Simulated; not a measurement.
Two members of one family (Series InH2X), computed with an electronic-structure code in the gas phase; def2 core potentials for In, no spin–orbit coupling. The two geometries come from different levels. Binding counts from free atoms in the multiplicity of their measured ground term, without zero-point energy. A dash marks a value that wasn't run or was left out as unsound. The structures are stationary points that may keep the symmetry of their start. Remarks come from the PBE and PBE0 runs and from stability tests at other levels; not every state was tested. HOMO above LUMO (over both spins in singlets and doublets, within one spin in higher multiplets; at PBE or PBE0), or a gap under 0.15 eV within one spin, warns that the state may not be the lowest or that an electron is smeared out.

First: InH2Me (singlet, charge 0, PBE0-D4/def2-TZVP geometry).

Cartesian coordinates in Å:
```
In 0.1079 -1.0975 -0.3046
H -0.2890 -1.5944 -1.9137
H 0.6990 -2.2708 0.8215
C -0.1115 0.9640 0.2780
H 0.7909 1.5124 -0.0071
H -0.2398 1.0602 1.3569
H -0.9576 1.4261 -0.2309
```

```json
{"level": "PBE-D4/def2-TZVP", "HOMO (eV)": "-6.42", "LUMO (eV)": "-2.28", "gap (eV)": "4.14", "vertical IE (eV)": "–", "vertical triplet (eV)": "–", "binding per atom (eV)": "2.92"}
{"level": "r2SCAN-D4/def2-TZVP", "HOMO (eV)": "-6.65", "LUMO (eV)": "-1.96", "gap (eV)": "4.69", "vertical IE (eV)": "9.56", "vertical triplet (eV)": "4.15", "binding per atom (eV)": "2.93"}
{"level": "r2SCANh-D4/def2-TZVP", "HOMO (eV)": "-7.08", "LUMO (eV)": "-1.71", "gap (eV)": "5.37", "vertical IE (eV)": "–", "vertical triplet (eV)": "–", "binding per atom (eV)": "2.93"}
{"level": "PBE0-D4/def2-SVP", "HOMO (eV)": "-7.54", "LUMO (eV)": "-1.50", "gap (eV)": "6.04", "vertical IE (eV)": "–", "vertical triplet (eV)": "–", "binding per atom (eV)": "2.91"}
{"level": "PBE0-D4/def2-TZVP", "HOMO (eV)": "-7.56", "LUMO (eV)": "-1.54", "gap (eV)": "6.02", "vertical IE (eV)": "9.69", "vertical triplet (eV)": "4.37", "binding per atom (eV)": "2.92"}
```

Remarks: gap within one spin near zero at PBE or PBE0 (+1 doublet), HOMO above LUMO (+1 doublet), gap within one spin near zero at PBE or PBE0 (triplet), HOMO above LUMO (triplet).

Second: InH2(CF3) (singlet, charge 0, PBE0-D4/def2-SVP geometry).

```
atom   x (Å)   y (Å)   z (Å)
 In1   0.793  -0.992   0.011
  H2   2.103  -0.941  -1.109
  H3   0.479  -2.225   1.173
  C4  -0.612   0.736  -0.022
  F5  -0.756   1.277  -1.243
  F6  -0.161   1.720   0.783
  F7  -1.846   0.426   0.407
```

**Question.** Estimate how these quantities change from the first to the second (second minus first).

**Answer.** 
```tsv
level	Δ HOMO (eV)	Δ LUMO (eV)	Δ gap (eV)	Δ vertical IE (eV)	Δ vertical triplet (eV)	Δ binding per atom (eV)
PBE-D4/def2-TZVP	-0.31	-0.71	-0.40	–	–	0.36
r2SCAN-D4/def2-TZVP	-0.36	-0.76	-0.40	0.49	-0.17	0.25
r2SCANh-D4/def2-TZVP	-0.44	-0.76	-0.32	–	–	0.21
PBE0-D4/def2-SVP	-0.44	-0.71	-0.26	–	–	0.30
PBE0-D4/def2-TZVP	-0.53	-0.73	-0.20	0.58	-0.09	0.24
```

Remarks: gap within one spin near zero at PBE or PBE0 (triplet).

Wall-clock times with 7 atoms in the input: PBE0-D4/def2-SVP single point (2 runs), 0.45 to 0.8 s each; PBE-D4/def2-TZVP single point (4 runs), 0.5 to 2.4 s each; r2SCANh-D4/def2-TZVP single point (2 runs), 1.1 to 2.5 s each; PBE0-D4/def2-TZVP single point (6 runs), 0.9 to 7 s each; PBE0-D4/def2-TZVP relaxation, 2.8 s; r2SCAN-D4/def2-TZVP single point (6 runs), 1 to 5.5 s each; PBE0-D4/def2-SVP relaxation, 6.5 s. They ran on 4 threads of Arm Neoverse V2. Launch command: `dft run in.yaml --threads 4 --pin off --events-out ev --progress --plain --max-ram 3916MiB`. The times give a sense of scale, and aren't a controlled comparison. The hosts were shared, so the times are rough. The program was a development build.
